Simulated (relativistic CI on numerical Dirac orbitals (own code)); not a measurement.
Radial Dirac CI calculation of Ac⁷⁴⁺.

Command:

```sh
python run_levels.py task.json out
```

Input:

```
atom Ac  Z=89  charge=74  electrons=15
nucleus A=227  rms_radius_fm=5.6697
hamiltonian dirac-coulomb  breit=on  qed=off  c_scale=1
orbitals kli  potential=per-configuration
slater_scale 1
correlation none
mixing on
grid step=0.0125 r_max=3
scf mixing=0.4 start=green max_iterations=150 tolerance=1e-05 node_fill=0.05
configurations
  [Ne] 3s2 3p3
  [Ne] 3s2 3p2 3d
  [Ne] 3s 3p4
end
```

Output:

```
SCF 1: [Ne] 3s2 3p3
 iter      energy (Ha)   residual   last orbital (Ha)
    1    -18683.887458   5.51e+00   -420.64747
    2    -18713.060499   3.28e+00   -389.67819
    3    -18728.765140   5.99e-02   -347.73971
    4    -18728.765533   1.48e-02   -347.74260
    5    -18728.767151   2.35e-04   -347.58516
    6    -18728.767140   3.15e-05   -347.58812
    7    -18728.767142   3.79e-07   -347.58778
SCF 2: [Ne] 3s2 3p2 3d
 iter      energy (Ha)   residual   last orbital (Ha)
    1    -18656.659936   5.52e+00   -408.86315
    2    -18686.449337   3.28e+00   -375.08991
    3    -18702.465453   6.35e-02   -329.57775
    4    -18702.468091   1.55e-02   -329.59547
    5    -18702.469734   1.82e-04   -329.41746
    6    -18702.469740   2.47e-05   -329.42075
    7    -18702.469743   8.85e-07   -329.42084
SCF 3: [Ne] 3s 3p4
 iter      energy (Ha)   residual   last orbital (Ha)
    1    -18651.744917   5.54e+00   -420.64747
    2    -18681.534511   3.29e+00   -389.46470
    3    -18697.534741   5.99e-02   -347.29736
    4    -18697.536260   1.53e-02   -347.30772
    5    -18697.537806   2.17e-04   -347.14365
    6    -18697.537797   2.82e-05   -347.14634
    7    -18697.537798   6.47e-07   -347.14604
orbital energies (Ha): 1s -4173.7538  2s -965.6949  2p1/2 -942.7334  2p3/2 -820.7249  3s -389.0059  3p1/2 -380.4448  3p3/2 -347.5878
configuration averages (Ha): Dirac-Coulomb, Breit, QED
  3s2 3p3                     -18728.767142   26.722853    0.000000
  3s2 3p2 3d                  -18702.469743   26.417466    0.000000
  3s 3p4                      -18697.537798   26.801732    0.000000
levels: no., configuration, term, J, E (cm-1), weight
   1 3s2 3p3                2P*  3/2              0.0  0.49
   2 3s2 3p2 3d             2D   3/2        2352016.6  0.43
   3 3s2 3p2 3d             2D   5/2        4036270.5  0.36
   4 3s2 3p3                4S*  3/2        6933968.1  0.55
   5 3s2 3p3                2D*  5/2        7053724.3  1.00
   6 3s2 3p3                2P*  1/2        7225302.7  1.00
   7 3s 3p4                 4P   5/2        8901955.7  0.64
   8 3s 3p4                 2P   3/2        9139444.3  0.23
   9 3s 3p4                 2S   1/2        9218708.8  0.44
  10 3s2 3p2 3d             4F   5/2        9247623.4  0.48
  11 3s2 3p2 3d             4D   1/2        9293511.8  0.68
  12 3s2 3p2 3d             4D   3/2        9318357.4  0.26
  13 3s2 3p2 3d             2G   7/2        9367709.9  0.56
  14 3s2 3p2 3d             2D   5/2        9707442.2  0.37
lowest total energy -18734.234423 Ha
end: converged
```

Against the reference input this run has: end of the grid at 3.0 bohr, QED terms off, SCF tolerance 1e-05. The reference run ends at -18711.348066 Ha with Breit and QED terms.
